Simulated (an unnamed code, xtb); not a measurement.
**Two structures of C2H6B2FLi**

Structure I: a singlet given by its coordinates. Structure II: a singlet given by its coordinates. Both are isolated molecules in the gas phase, relaxed with B3LYP-D3(BJ)/def2-SVP.

I (Å):

```xyz
12

C    -0.4520   -1.4158   -0.9408
C     0.8221   -1.3754    1.5575
B     0.6897   -1.0649   -0.0267
B    -1.8617   -1.8235   -0.6855
F    -2.1419   -2.5032    0.5414
Li   -0.3789   -2.8864    0.5415
H    -0.2988   -1.0878   -1.9770
H     1.6620   -0.4822   -0.4588
H     0.8206   -0.3815    2.0397
H     0.0433   -1.9309    2.1249
H     1.8027   -1.8138    1.8136
H    -2.8337   -1.7383   -1.3923
```

Close contacts (Å): C1–B3 1.50, C1–B4 1.49, C1–Li6 2.09, C2–B3 1.62, C2–Li6 2.18, B3–Li6 2.19, B4–F5 1.43, B4–Li6 2.20, F5–Li6 1.80, C1–H7 1.10, C2–H9 1.10, C2–H10 1.11, C2–H11 1.10, B3–H8 1.21, B4–H12 1.20, Li6–H10 1.90.

II (Å):

```xyz
12

C     1.4674    1.2099   -0.9957
C    -0.4092    0.0223   -2.6398
B     0.2314    0.4073   -1.2538
B     2.3781    1.1894    0.1878
F     3.6656    1.5628    0.2035
Li    0.3405    1.1460    0.7268
H     1.9306    1.6435   -1.8941
H    -0.4268   -0.0335   -0.2765
H    -1.4660    0.3398   -2.7013
H     0.1323    0.4445   -3.5006
H    -0.4246   -1.0773   -2.7562
H     1.9793    0.8371    1.3216
```

Close contacts (Å): C1–B3 1.50, C1–B4 1.49, C1–Li6 2.06, C2–B3 1.57, B3–Li6 2.12, B4–F5 1.34, B4–Li6 2.11, C1–H7 1.10, C2–H9 1.11, C2–H10 1.10, C2–H11 1.11, B3–H8 1.26, B4–H12 1.25, Li6–H8 1.73, Li6–H12 1.77.

Q: Which of the two would you expect CCSD(T)/def2-SVP + ΔMP2/def2-TZVPP electronic energies to favour?

A: Too close to call at this level: CCSD(T)/def2-SVP + ΔMP2/def2-TZVPP gives E(II) − E(I) = +0.18 kJ/mol.

The same difference at several levels:

| level | geometry | E(II) − E(I) (kJ/mol) | departure from the last row (kJ/mol) | job, with rough time for the two |
| --- | --- | --- | --- | --- |
| B3LYP-D3(BJ)/def2-SVP | B3LYP-D3(BJ)/def2-SVP | +1.20 | +1.02 | optimisation, 1.8 min |
| HF/def2-SVP | B3LYP-D3(BJ)/def2-SVP | +4.70 | +4.53 | part of the CCSD(T) run |
| MP2/def2-SVP | B3LYP-D3(BJ)/def2-SVP | +1.71 | +1.53 | part of the CCSD(T) run |
| CCSD(T)/def2-SVP | B3LYP-D3(BJ)/def2-SVP | +1.62 | +1.45 | single point |
| CCSD(T)/def2-SVP + ΔMP2/def2-TZVPP | B3LYP-D3(BJ)/def2-SVP | +0.18 |  | single point, 39 s |

The largest departure from CCSD(T)/def2-SVP + ΔMP2/def2-TZVPP is that of HF/def2-SVP, 4.53 kJ/mol. Levels run at GFN2-xTB geometries aren't shown. The last row adds to CCSD(T) the change of the MP2 difference between the two basis sets, here −1.45 kJ/mol.

With harmonic frequencies from B3LYP-D3(BJ)/def2-SVP (ideal gas, rigid rotor, one conformer each, 298.15 K, 1 atm): on the last row, ΔE + ΔZPE = +0.26, ΔH = +0.99, ΔG = −2.05 kJ/mol.

The correlated steps freeze 5 core orbitals; the last core shell of Li is correlated, in a basis made for valence electrons. Codes used: unnamed code; the last row on 2 threads of Intel(R) Xeon(R) Processor @ 2.70GHz on a shared host.

Timing: 14 timed runs behind this (inputs of 12 atoms), on 2 threads of Intel Xeon at 2.7 GHz. The machines were shared, so the times are rough. The unnamed code was a development build.
